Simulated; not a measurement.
The bohrium ion Bh3+, 104 electrons, occupied as [Rn] 5f14 6d4.

All-electron calculation, Dirac Kohn-Sham, exchange-only LDA, spin-unpolarised, spherical densities, point nucleus; open shells fill j = l - 1/2 first. Program: a radial shooting solver on a logarithmic mesh with Libxc functionals.

Energy parts (Ry):
total: -83702.7868
kinetic: 115641.4432
electron-nucleus: -228201.2596
Hartree: 30075.5353
exchange: -1218.5057

Orbitals (lengths in bohr, moments of r in powers of bohr; r(90%) holds 90 % of the orbital's charge):
| orbital | occ. | eigenvalue (Ry) | r(90%) | small-component weight |
|---|---|---|---|---|
| 1s1/2 | 2 | -12499.71 | 0.0201 | 1.85e-01 |
| 2s1/2 | 2 | -2485.774 | 0.0704 | 4.51e-02 |
| 2p1/2 | 2 | -2405.595 | 0.0600 | 4.52e-02 |
| 2p3/2 | 4 | -1787.381 | 0.0767 | 3.52e-02 |
| 3s1/2 | 2 | -657.8850 | 0.172 | 1.57e-02 |
| 3p1/2 | 2 | -622.0566 | 0.164 | 1.57e-02 |
| 3p3/2 | 4 | -474.0889 | 0.195 | 1.27e-02 |
| 3d3/2 | 4 | -422.0442 | 0.173 | 1.26e-02 |
| 3d5/2 | 6 | -395.4357 | 0.181 | 1.20e-02 |
| 4s1/2 | 2 | -183.7937 | 0.356 | 6.04e-03 |
| 4p1/2 | 2 | -167.1096 | 0.355 | 5.93e-03 |
| 4p3/2 | 4 | -125.7276 | 0.413 | 4.78e-03 |
| 4d3/2 | 4 | -100.8035 | 0.411 | 4.56e-03 |
| 4d5/2 | 6 | -93.83864 | 0.427 | 4.31e-03 |
| 4f5/2 | 6 | -61.00625 | 0.412 | 3.96e-03 |
| 4f7/2 | 8 | -58.99813 | 0.419 | 3.86e-03 |
| 5s1/2 | 2 | -46.54855 | 0.698 | 2.22e-03 |
| 5p1/2 | 2 | -39.41179 | 0.720 | 2.10e-03 |
| 5p3/2 | 4 | -27.96960 | 0.840 | 1.64e-03 |
| 5d3/2 | 4 | -17.89042 | 0.918 | 1.41e-03 |
| 5d5/2 | 6 | -16.24254 | 0.957 | 1.31e-03 |
| 5f5/2 | 6 | -4.69845 | 1.26 | 8.56e-04 |
| 5f7/2 | 8 | -4.39788 | 1.30 | 8.17e-04 |
| 6s1/2 | 2 | -9.10313 | 1.49 | 5.93e-04 |
| 6p1/2 | 2 | -6.76887 | 1.64 | 4.98e-04 |
| 6p3/2 | 4 | -4.70959 | 2.00 | 3.36e-04 |
| 6d3/2 | 4 | -2.23565 | 2.79 | 1.77e-04 |
| 6d5/2 | 0 | -2.08341 | 2.94 | 1.57e-04 |

The highest occupied level is 6d3/2 at -30.418 eV. Summed over all electrons, <r^2> = 52.27 bohr^2, which gives a Langevin (diamagnetic) susceptibility term of -41.4 x 10^-6 cm^3/mol.

Run time: the run behind this took 0.22 s on one thread of Arm Neoverse V2. The host was shared with other jobs, which can slow a run.
